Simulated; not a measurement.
Pt(Cp)(Me)3 (C₈H₁₄Pt), SMILES [CH3][Pt+]([CH3])[CH3].c1cc[cH-]c1 (of its parts, which are bonded in the computed structure), neutral, multiplicity 1. Atoms are numbered in the order given.

```xyz
23

Pt     0.2439     0.0851     0.0179
C     -1.4270    -1.6597     0.3701
C     -1.4117    -1.3573    -1.0328
C     -1.8748    -0.0198    -1.1892
C     -2.1492     0.5186     0.1009
C     -1.8799    -0.5095     1.0648
H     -1.1435    -2.6091     0.8214
H     -1.1404    -2.0415    -1.8343
H     -1.9793     0.5104    -2.1348
H     -2.5388     1.5123     0.3133
H     -2.0035    -0.4212     2.1430
C      1.0722     1.2337     1.5247
H      1.0399     0.6565     2.4611
H      0.4730     2.1503     1.6328
H      2.1131     1.5062     1.3053
C      1.2508     1.3059    -1.3087
H      0.7043     2.2580    -1.3868
H      1.2728     0.8073    -2.2895
H      2.2799     1.5061    -0.9824
C      1.9741    -1.0438     0.1098
H      2.0142    -1.6935    -0.7773
H      1.9395    -1.6608     1.0204
H      2.8723    -0.4127     0.1366
```

The structure is a stationary point at B3LYP-D3(BJ)/def2-SVP. The multiplicity is an assumed one; no other spin state was optimised. The isomer is the one that the SMILES or the coordinates give; other isomers of the formula were not compared. The def2 effective core potentials stand for the cores of Pt; spin–orbit coupling is left out.

Two levels are set side by side: PBE-D3(BJ)/def2-SVP and B3LYP-D3(BJ)/def2-SVP. Each level has its own optimised geometry; the coordinates shown are those of the second. Differences are taken from unrounded values.

```json
[
 {"quantity": "mean bond length (Å)", "B3LYP-D3(BJ)": "1.514", "PBE-D3(BJ)": "1.512", "PBE-D3(BJ) minus B3LYP-D3(BJ)": "-0.002"},
 {"quantity": "bond Pt1–C2 (Å)", "B3LYP-D3(BJ)": "2.441", "PBE-D3(BJ)": "2.399", "PBE-D3(BJ) minus B3LYP-D3(BJ)": "-0.043"},
 {"quantity": "bond Pt1–C3 (Å)", "B3LYP-D3(BJ)": "2.434", "PBE-D3(BJ)": "2.395", "PBE-D3(BJ) minus B3LYP-D3(BJ)": "-0.040"},
 {"quantity": "bond Pt1–C4 (Å)", "B3LYP-D3(BJ)": "2.441", "PBE-D3(BJ)": "2.394", "PBE-D3(BJ) minus B3LYP-D3(BJ)": "-0.047"},
 {"quantity": "bond Pt1–C5 (Å)", "B3LYP-D3(BJ)": "2.433", "PBE-D3(BJ)": "2.394", "PBE-D3(BJ) minus B3LYP-D3(BJ)": "-0.039"},
 {"quantity": "bond Pt1–C6 (Å)", "B3LYP-D3(BJ)": "2.441", "PBE-D3(BJ)": "2.398", "PBE-D3(BJ) minus B3LYP-D3(BJ)": "-0.043"},
 {"quantity": "bond Pt1–C12 (Å)", "B3LYP-D3(BJ)": "2.068", "PBE-D3(BJ)": "2.070", "PBE-D3(BJ) minus B3LYP-D3(BJ)": "0.002"},
 {"quantity": "bond Pt1–C16 (Å)", "B3LYP-D3(BJ)": "2.065", "PBE-D3(BJ)": "2.066", "PBE-D3(BJ) minus B3LYP-D3(BJ)": "0.001"},
 {"quantity": "bond Pt1–C20 (Å)", "B3LYP-D3(BJ)": "2.068", "PBE-D3(BJ)": "2.070", "PBE-D3(BJ) minus B3LYP-D3(BJ)": "0.002"},
 {"quantity": "bond C2–C3 (Å)", "B3LYP-D3(BJ)": "1.435", "PBE-D3(BJ)": "1.442", "PBE-D3(BJ) minus B3LYP-D3(BJ)": "0.007"},
 {"quantity": "bond C2–C6 (Å)", "B3LYP-D3(BJ)": "1.418", "PBE-D3(BJ)": "1.426", "PBE-D3(BJ) minus B3LYP-D3(BJ)": "0.008"},
 {"quantity": "bond C3–C4 (Å)", "B3LYP-D3(BJ)": "1.424", "PBE-D3(BJ)": "1.432", "PBE-D3(BJ) minus B3LYP-D3(BJ)": "0.007"},
 {"quantity": "bond C4–C5 (Å)", "B3LYP-D3(BJ)": "1.425", "PBE-D3(BJ)": "1.432", "PBE-D3(BJ) minus B3LYP-D3(BJ)": "0.007"},
 {"quantity": "bond C5–C6 (Å)", "B3LYP-D3(BJ)": "1.435", "PBE-D3(BJ)": "1.442", "PBE-D3(BJ) minus B3LYP-D3(BJ)": "0.007"},
 {"quantity": "bond C2–H7 (Å)", "B3LYP-D3(BJ)": "1.089", "PBE-D3(BJ)": "1.097", "PBE-D3(BJ) minus B3LYP-D3(BJ)": "0.008"},
 {"quantity": "bond C3–H8 (Å)", "B3LYP-D3(BJ)": "1.088", "PBE-D3(BJ)": "1.096", "PBE-D3(BJ) minus B3LYP-D3(BJ)": "0.008"},
 {"quantity": "bond C4–H9 (Å)", "B3LYP-D3(BJ)": "1.089", "PBE-D3(BJ)": "1.097", "PBE-D3(BJ) minus B3LYP-D3(BJ)": "0.008"}
]
```

On these quantities the two levels nearly agree.
